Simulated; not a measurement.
Reactions of C$_{2}$H$_{7}$BO$_{3}$ (`COB(O)OC`).

Isolated molecules relaxed with PBE0-D4/def2-TZVP; ΔE leaves out vibrations. CCSD(T)/CBS is the MP2 limit (def2-TZVPP, def2-QZVPP) plus CCSD(T) − MP2 in def2-TZVPP, frozen cores. This one scheme is used for every species. Functionals use def2-TZVPP. No spin–orbit coupling; open shells (•) take unrestricted orbitals. For Br, Ge outer-core shells are correlated without core-valence functions, which leaves a few kJ/mol of doubt a bond. Scalar relativity is left out up to krypton. One conformer a species, not always the lowest.

| reaction | ωB97M-V (eV) | MP2/CBS(def2) (eV) | HF/CBS(def2) (eV) | ωB97X-V (eV) | CCSD(T)/CBS(def2) (eV) |
| --- | --- | --- | --- | --- | --- |
| `COB(O)OC` + `[BH2][GeH2][OH]` → `[BH2][GeH2][O]C` + `COB(O)O` | -0.02 | -0.03 | -0.01 | -0.02 | -0.02 |
| `COB(O)OC` + HCl → `COB(O)Cl` + CH₃OH | 0.42 | 0.38 | 0.51 | 0.42 | 0.43 |
| `COB(O)OC` → `CO[B]OC`• + `[OH]`• | 6.65 | 6.92 | 5.06 | 6.56 | 6.62 |
| `COB(O)OC` + `COB(O)Br` → `COB(Br)OC` + `COB(O)O` | -0.03 | -0.04 | -0.04 | -0.03 | -0.04 |
| `COB(O)OC` + `CCB(O)O` → `CCB(O)OC` + `COB(O)O` | 0.00 | -0.01 | 0.00 | 0.00 | 0.00 |
| `COB(O)OC` + `BCCO` → `BCC(C)O` + `COB(O)O` | -0.74 | -0.84 | -0.63 | -0.70 | -0.77 |

Largest T1 diagnostic: 0.014, for `CO[B]OC`•.

Wall-clock times of runs on species here: PBE0-D4/def2-TZVP vibrational analysis (11 runs), 1.5 s to 4.5 min each. They ran on 2 to 4 threads of various AMD EPYC, Arm Neoverse and Intel Xeon processors (where recorded), plus one NVIDIA H100 GPU for one of the runs. Some shared hosts and GPUs; development build.
